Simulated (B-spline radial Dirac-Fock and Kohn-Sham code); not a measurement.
## X-ray emission lines of Rn²⁶⁺

System: the Rn²⁶⁺ ion, configuration [Kr] 4d10 4f14.

Input file task.json (cfg lists n, l and occupation; rrms is the nuclear radius in fm):

```json
{"items": [{
  "Z": 86,
  "q": 26,
  "cfg": [[1, 0, 2], [2, 0, 2], [2, 1, 6], [3, 0, 2], [3, 1, 6], [3, 2, 10], [4, 0, 2], [4, 1, 6], [4, 2, 10], [4, 3, 14]],
  "A": 222,
  "rrms": 5.6915,
  "do": ["binding"]
}]}
```

Launch: `python xray_run.py task.json out`

Calculated with a radial atomic solver, using multi-electron Dirac-Fock with separately optimised hole states, Breit and Lamb-shift corrections added in first order. A line energy is the difference of two single-hole energies; the list is a selection of electric-dipole transitions between resolved j subshells. Correlation energy is missing from these numbers.

```
        line  energy (eV)  wavelength (Å)
 Kβ2' (K-N3)      97662.2         0.12695
Kβ2'' (K-N2)      97501.2         0.12716
  Kβ1 (K-M3)      94894.8         0.13065
  Kβ3 (K-M2)      94271.5         0.13152
  Kα1 (K-L3)      83797.2         0.14796
  Kα2 (K-L2)      81075.6         0.15292
 Lγ3 (L1-N3)      17308.1         0.71634
 Lγ2 (L1-N2)      17147.1         0.72306
 Lγ1 (L2-N4)      16818.4         0.73719
 Lγ5 (L2-N1)      16282.5         0.76146
 Lβ3 (L1-M3)      14540.7         0.85267
 Lβ1 (L2-M4)      14337.1         0.86478
```
